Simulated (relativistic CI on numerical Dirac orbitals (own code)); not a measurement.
## Lr LXXII: computed level list

These numbers are calculated, not measured: Dirac-Coulomb-Breit CI, separate exchange-only KLI orbitals for each configuration, QED by a radiative potential, unscaled Slater integrals (own radial code, finite nucleus).

Configuration list (outside the closed core [Ar] 3d10): 4s²4p², 4s²4p4d, 4s4p³, 4s²4d², 4p⁴, 4s²4p4f, 4s4p²4d, 4s²4f², 4s4p²4f, 4p²4d², 4s²4d4f, 4s4p4d², 4p³4d, 4p²4f², 4s4p4d4f, 4p³4f. Levels of other configurations are missing.

The lowest level is 4s²4p² ³P0, with 68 % of that term; Hund's rules for 4s²4p² give ³P with J = 0, in agreement.

```tsv
No.	Configuration	Term	J	E (10³ cm⁻¹)	%	Next component (%)	Landé g	jj configuration (%)
1	4s²4p²	³P	0	0.0	68	32 ¹S		4p1/2^2 (100)
2	4s²4p²	³P	1	4660.0	100		1.490	4p1/2 4p3/2 (100)
3	4s²4p²	¹D	2	4713.0	66	34 ³P	1.157	4p1/2 4p3/2 (100)
4	4s4p³	³P°	2	6134.4	49	24 ⁵S°	1.504	4s 4p3/2 (99)
5	4s4p³	¹P°	1	6321.9	29	29 ³D°	1.112	4s 4p3/2 (94)
6	4s²4p4d	³F°	2	6752.9	75	20 ¹D°	0.752	4p1/2 4d3/2 (100)
7	4s²4p4d	³D°	1	7020.0	48	30 ¹P°	0.844	4p1/2 4d3/2 (94)
8	4s²4p4d	³P°	2	7794.8	47	34 ³D°	1.281	4p1/2 4d5/2 (99)
9	4s²4p4d	³F°	3	7810.6	48	30 ¹F°	1.101	4p1/2 4d5/2 (99)
10	4s4p²4d	³D	1	8243.4	47	35 ⁵F	0.467	4s 4p1/2^2 4d3/2 (100)
11	4s4p²4d	³D	2	8298.6	30	16 ³F	1.109	4s 4p1/2^2 4d3/2 (99)
12	4s4p²4d	³D	3	9250.5	38	17 ⁵D	1.330	4s 4p1/2^2 4d5/2 (98)
13	4s4p²4d	³D	2	9357.7	25	25 ³F	1.040	4s 4p1/2^2 4d5/2 (97)
14	4s²4p²	³P	2	9416.6	64	33 ¹D	1.313	4p3/2^2 (98)
15	4s²4p²	¹S	0	9537.0	67	32 ³P		4p3/2^2 (99)
16	4s²4p4f	³G	3	10017.6	73	19 ¹F	0.814	4p1/2 4f5/2 (100)
17	4s²4p4f	³F	2	10107.5	45	32 ¹D	0.878	4p1/2 4f5/2 (99)
18	4s²4p4f	³D	3	10356.5	53	30 ³F	1.194	4p1/2 4f7/2 (98)
19	4s²4p4f	³G	4	10360.6	42	32 ¹G	1.074	4p1/2 4f7/2 (100)
20	4s4p³	³D°	2	10722.4	50	47 ⁵S°	1.548	4s 4p1/2 4p3/2^2 (98)
21	4s4p³	³D°	3	10846.3	97	1 4s²4p4d ³F°	1.316	4s 4p1/2 4p3/2^2 (97)
22	4s4p³	³P°	0	10917.1	95	5 4s²4p4d ³P°		4s 4p1/2 4p3/2^2 (95)
23	4s4p³	³P°	1	11031.0	40	19 ³S°	1.300	4s 4p1/2 4p3/2^2 (95)
24	4s4p³	¹D°	2	11039.2	70	14 ³D°	1.083	4s 4p1/2 4p3/2^2 (91)
25	4s4p³	³S°	1	11066.5	35	25 ³D°	1.330	4s 4p1/2 4p3/2^2 (99)
26	4s4p²4f	³F°	2	11523.9	45	31 ⁵G°	0.648	4s 4p1/2^2 4f5/2 (98)
27	4s4p²4f	³F°	3	11545.5	30	15 ³G°	1.054	4s 4p1/2^2 4f5/2 (98)
28	4s²4p4d	³D°	2	11640.1	48	20 ¹D°	1.048	4p3/2 4d3/2 (89)
29	4s²4p4d	³F°	3	11652.4	50	37 ¹F°	1.070	4p3/2 4d3/2 (98)
30	4s²4p4d	³P°	0	11662.2	94	5 4s4p³ ³P°		4p3/2 4d3/2 (94)
```

Energies count from the lowest computed level; ° marks odd parity. Filled j subshells are mostly left out of the jj labels.

The mean weight of the leading LS term, summed over parents, in these 30 levels is 56 %, and that of the leading jj configuration (from the same eigenvectors) 97 %, so jj coupling describes them better and the LS labels are nominal.

At this charge energies of transitions that change n are usually good to better than 1 %, and those within a shell (Δn = 0) to a few per cent.

LS names give the leading component of a level, which can be under half, so a name can repeat, a term be missing and a line seem to break the LS rules.

The calculation behind this took 1.5 s (wall time) on one thread (processor not recorded).
